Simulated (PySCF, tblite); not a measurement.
CF3CH(OH)CH3, C3H5F3O.
Atom-mapped SMILES: `[CH3:1][C@H:2]([OH:3])[C:4]([F:5])([F:6])[F:7]` (hydrogens: H8, H9, H10 on C1; H11 on C2; H12 on O3)

The geometry is computed with GFN2-xTB (gas phase).

Q: What internal coordinates does the optimisation give?

A: 
```json
{"bond": "C1–C2", "length (Å)": "1.523"}
{"bond": "C2–O3", "length (Å)": "1.398"}
{"bond": "C2–C4", "length (Å)": "1.537"}
{"bond": "C4–F5, C4–F7", "length (Å)": "1.337"}
{"bond": "C4–F6", "length (Å)": "1.348"}
{"bond": "C1–H8, C1–H9, C1–H10", "length (Å)": "1.086"}
{"bond": "C2–H11", "length (Å)": "1.104"}
{"bond": "O3–H12", "length (Å)": "0.965"}
```

Bonds in one row agree within 0.01 Å and their mean is given. A selection of angles:
```json
{"angle": "C2–C1–H8", "degrees": "110.3"}
{"angle": "H8–C1–H9", "degrees": "109.7"}
{"angle": "C1–C2–O3", "degrees": "109.1"}
{"angle": "C1–C2–C4", "degrees": "109.9"}
{"angle": "C1–C2–H11", "degrees": "110.6"}
{"angle": "O3–C2–C4", "degrees": "110.2"}
{"angle": "O3–C2–H11", "degrees": "111.3"}
{"angle": "C4–C2–H11", "degrees": "105.8"}
{"angle": "C2–O3–H12", "degrees": "110.6"}
{"angle": "C2–C4–F5", "degrees": "111.8"}
{"angle": "C2–C4–F7", "degrees": "113.5"}
{"angle": "F5–C4–F6", "degrees": "106.6"}
```

Torsions: C1–C2–C4–F5 -65° (synclinal); H12–O3–C2–C1 -177° (antiperiplanar).

Of the pairs four or more bonds apart, F6···H12 is among the closest relative to their van der Waals radii: 2.43 Å, 91 % of the sum of Bondi's values.

Point group: C1 (no symmetry element, even within 0.4 Å). Its GFN2-xTB frequencies are all real (lowest 63 cm⁻¹). One conformer, not necessarily the lowest (C1–C2–O3–H -177°).

Cost: one of the runs behind this, the B3LYP/pcJ-1 indirect spin-spin coupling run (12 atoms in its input), needed 62 s (wall time) on one thread (processor not recorded).
